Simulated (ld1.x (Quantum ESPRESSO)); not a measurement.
# Transferability test, ultrasoft potential for Yb

| Item | Value |
| --- | --- |
| Element | Yb |
| Generator | ld1.x (Quantum ESPRESSO) 7.5 |
| Type | ultrasoft |
| Functional | LDA (PZ) |
| Relativity | scalar-relativistic |
| Frozen core | [Kr] 4d10 |
| Valence charge | 24 |
| Reference configuration | 4f14 5s2 5p6 5d0 6s1.75 6p0.25 |
| Partial waves | 5s (bound): rcut 1.55, rcutus 1.90 bohr; 6s (bound): rcut 1.55, rcutus 1.90 bohr; 5p (bound): rcut 2.35, rcutus 2.75 bohr; 6p (bound): rcut 2.35, rcutus 2.75 bohr; 5d (bound, empty): rcut 3.40, rcutus 4.10 bohr; 5d channel at 1.6 Ry: rcut 3.40, rcutus 4.10 bohr; 4f (bound): rcut 1.15, rcutus 1.25 bohr; 4f channel at 4.65 Ry: rcut 1.15, rcutus 1.25 bohr |
| Local potential | all-electron potential smoothed inside 1.65 bohr (lloc = -1) |
| Core correction | Bessel-smoothed model core inside 0.85 bohr |
| Augmentation charge | PSQ, radius 1.10 bohr |

Energies are relative to the spin-unpolarised reference configuration 4f14 5s2 5p6 5d0 6s1.75 6p0.25; without spin polarisation the order of configurations can differ from experiment. Not all tests gave a result: test run stopped at test 4 of 9 (negative rho). The frozen-core shift is the all-electron ΔE with the core orbitals held at their reference shape minus the fully relaxed ΔE.

Its overlap operator is not positive definite in a basis up to 400 Ry (lowest eigenvalue p -0.63), so the file is unfit for use: the generalised eigenproblem breaks down once the basis is large enough, and its test numbers describe a broken file.

```
   valence configuration  charge  ΔE all-electron (eV)  error AE − PS (meV)  frozen-core shift (meV)
4f14 5s2 5p6 5d0 6s2 6p0       0                -0.737                 +0.1                     -0.3
4f14 5s2 5p6 5d0 6s1 6p0      +1                 6.023                 -0.7                     +3.5
4f14 5s2 5p6 5d0 6s0 6p0      +2                18.484                  +14                      n/a
```

A variational frozen-core shift is positive and of second order in the change. This column holds negative values, so the frozen-core run of ld1.x carries numerical noise or an error of first order here, and the column gives no more than the rough size of the effect.

The ghost test of this file was not conclusive.

Time and hardware: the run behind this needed 3.8 s of wall time on one thread (processor not recorded).
